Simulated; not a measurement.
Calculated with an electronic-structure code (gas phase, PBE0-D4/def2-TZVP geometries, no zero-point term in ΔE). CCSD(T)/CBS adds triple-zeta CCSD(T) − MP2 to the extrapolated MP2 energy (def2 sets, frozen cores). DFT in def2-TZVPP. B3LYP here is the variant with VWN-RPA as its local correlation; programs differ in this. For Ga outer-core shells are correlated without core-valence functions, which leaves a few kJ/mol of doubt a bond. Scalar relativity is left out up to krypton. One conformer a species, not always the lowest.

`O[SiH2][CH2][ZnH]` + `[NH2][GaH][OH]` → `[NH2][GaH][O][SiH2]O` + `[CH3][ZnH]`  (ligand exchange at the Si–C bond)

```csv
level,ΔE (kJ/mol),difference from CCSD(T)/CBS
PBE-D4,-100.1,8.6
r2SCAN-D4,-108.4,0.3
PBE0-D4,-103.1,5.6
B3LYP-D4,-116.3,-7.6
ωB97M-V,-108.2,0.5
B3LYP,-114.8,-6.1
CCSD(T)/def2-TZVPP,-111.0,-2.3
HF/def2-QZVPP,-127.3,-18.6
MP2/def2-QZVPP,-110.9,-2.2
SCS-MP2/def2-QZVPP,-114.3,-5.6
CCSD(T)/CBS,-108.7,0
```

Largest T1 diagnostic among the species: 0.014.

In def2-TZVPP, CCSD(T) changes the Hartree–Fock value by +15.1 kJ/mol (the triples alone add +2.0 kJ/mol) and MP2 changes it by +14.2 kJ/mol.

CCSD(T)/CBS has its own doubt, a few kJ/mol and more with outer-core shells, so smaller differences from it don't rank the levels.

Wall times of runs on species here (6 to 11 atoms): PBE-D4/def2-TZVPP single point (4 runs), 0.9 to 3.5 s each; CCSD(T)/def2-TZVPP single point (2 runs), 26 s to 5.2 min each. They ran on 2 to 4 threads of Arm Neoverse V1 or Arm Neoverse V2 (where recorded). Some hosts were shared, and the program was a development build.
